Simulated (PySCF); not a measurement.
**Ionisation energy of U⁸⁸⁺ by level of theory**

U⁸⁸⁺ [He] 2s2 → U⁸⁹⁺ [He] 2s1 [2s1/2^1, M_J = 1/2], as a difference of total energies. Calculation: PySCF 2.14, in an even-tempered Gaussian basis (16 s from 90 bohr⁻², ratio 2.4; 13 p from 120 bohr⁻², ratio 2.4; 5 d from 360 bohr⁻², ratio 2.6; 4 f from 550 bohr⁻², ratio 2.6); the two-component X2C-1e Hamiltonian. Correlated levels: nothing frozen; the 20 highest virtual spinors dropped. "Screened" scales the spin-orbit matrix elements by Boettger's factors to mimic the two-electron term; Breit and QED terms are absent.

| method | ionisation energy (eV) |
| --- | --- |
| GMP2 (spin-free) | 32439.7 |
| GHF (screened spin-orbit) | 32436.0 |
| GMP2 (screened spin-orbit) | 32442.8 |

How much does correlation contribute at GMP2 (screened spin-orbit)?

32442.8 − (32436.0) = 6.8 eV, measured against GHF (screened spin-orbit).

For this ion Breit and QED terms and the two-electron picture change, all absent here, outweigh the correlation shift from GHF to GMP2.

For comparison: 32400 ± 300 eV (theoretical estimate listed by NIST; NIST Atomic Spectra Database, ionization energies).
